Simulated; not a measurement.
`N[SiH2][SeH]` + CH₃SH → `CS[SiH2][SeH]` + NH₃  (ligand exchange at the Si–N bond)

Computed with an electronic-structure code on PBE0-D4/def2-TZVP structures; ΔE is electronic, products minus reactants. CBS: MP2 limit from def2 TZ/QZ plus the TZ coupled-cluster correction, frozen cores. This one scheme is used for every species. DFT in def2-TZVPP. For Se outer-core shells are correlated without core-valence functions, which leaves a few kJ/mol of doubt a bond. Scalar relativity is left out up to krypton. Each species was taken in one conformer, which may not be the lowest.

CCSD(T)/CBS gives -0.10 eV.

Task: Another level gave -0.03 eV. Which?
A. PBE0-D4/def2-TZVPP
B. CCSD/def2-TZVPP
C. HF/def2-TZVPP
D. r2SCAN/def2-TZVPP

Result: B. CCSD/def2-TZVPP -0.03, r2SCAN -0.09, HF/def2-TZVPP 0.11, PBE0-D4 -0.15 eV.

Largest T1 diagnostic among the species: 0.010.

The D4 term adds −0.09 eV with B3LYP and −0.05 eV with PBE0; it sums over pairs of atoms, weighted by their polarisabilities, and B3LYP, whose exchange is more repulsive, gets the larger term. In def2-TZVPP, CCSD(T) changes the Hartree–Fock value by −0.18 eV (the triples alone add −0.04 eV) and MP2 changes it by −0.22 eV.

B3LYP here is the variant with VWN-RPA as its local correlation; programs differ in this.

CCSD(T)/CBS has its own doubt, a few kJ/mol and more with outer-core shells, so smaller differences from it don't rank the levels.

Wall-clock times of runs on species here (4 to 10 atoms): PBE0-D4/def2-TZVPP single point (4 runs), 0.35 to 4.2 s each; PBE0-D4/def2-TZVP relaxation (4 runs), 2.4 to 92 s each. They ran on 2 to 4 threads of various AMD EPYC, Arm Neoverse and Intel Xeon processors. The hosts were shared, so the times are rough. The program was a development build.
